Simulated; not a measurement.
System: Au2, charge 0, multiplicity 1. SMILES: [Au][Au]
Geometry from a B3LYP-D3(BJ)/def2-TZVP optimisation:
```
Au
Au 1 2.5537
```
Charge 0, spin multiplicity 1.

Quantity: vertical electron affinity (to the doublet state of charge -1; a negative value means that the extra electron is unbound and the number depends on the basis; each state is the SCF solution reached for its spin; the UHF <S^2> is 0.87 for the doublet (pure: 0.75)), in eV. Correlated levels leave the core frozen; radicals and triplets are spin-unrestricted; no spin-orbit term is included. The frozen core is the preceding noble-gas configuration, with the filled d and f shells of earlier blocks. Past Kr the def2 sets carry scalar-relativistic core potentials. Anions need diffuse functions: plain sets have none, and the def2-D sets add few, on some elements no p functions. 

| level | program | vertical electron affinity (eV) |
|---|---|---|
| HF/def2-TZVPPD | unnamed code | 0.75 |
| HF/def2-QZVPPD | unnamed code | 0.79 |
| MP2/def2-SVPD | unnamed code | 1.50 |
| RI-MP2/def2-TZVPPD | unnamed code | 1.63 |
| SCS-MP2/def2-SVPD | unnamed code | 1.38 |
| CCSD(T)/def2-SVPD | unnamed code | 1.56 |
